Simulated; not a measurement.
Series AsX3: binding per atom (eV) at several levels, gas phase, relaxed structures. Binding counts from free atoms in the multiplicity of their measured ground term, without zero-point energy. A dash marks a value that wasn't run or was left out as unsound. The structures are stationary points that may keep the symmetry of their start.

| species | state | geometry | HF/STO-3G | PBE-D4/def2-SVP | PBE-D4/def2-TZVP | r2SCAN-D4/def2-TZVP | PBE0-D4/def2-SVP | PBE0-D4/def2-TZVP |
| --- | --- | --- | --- | --- | --- | --- | --- | --- |
| AsH3 | singlet | PBE-D4/def2-TZVP | 2.32 | 2.37 | 2.37 | 2.38 | 2.33 | 2.34 |
| AsMe3 (C3H9As) | singlet | B3LYP-D4/def2-SVP | 3.59 | 3.78 | 3.77 | 3.72 | 3.74 | 3.72 |
| As(SMe)3 (C3H9AsS3) | singlet | PBE-D4/def2-SVP | – | 3.68 | 3.68 | 3.60 | 3.60 | 3.61 |
| As(OEt)3 (C6H15AsO3) | singlet | r2SCAN-D4/def2-SVP | 3.44 | 4.14 | 4.11 | 4.02 | 4.05 | 4.02 |
| As(NMe2)3 (C6H18AsN3) | singlet | r2SCAN-D4/def2-SVP | 3.34 | 3.97 | 3.94 | 3.83 | 3.90 | 3.86 |
| As(iPr)3 (C9H21As) | singlet | PBE-D4/def2-SVP | 3.83 | 4.12 | 4.09 | 4.02 | 4.08 | 4.04 |

Time and hardware: 71 timed runs behind this (inputs of 4 to 31 atoms) needed 0.05 s to 4.3 min of wall time each (median 13 s), on 2 to 6 threads of various Arm Neoverse and Intel Xeon processors. The hosts were shared with other jobs. The program was a development build.
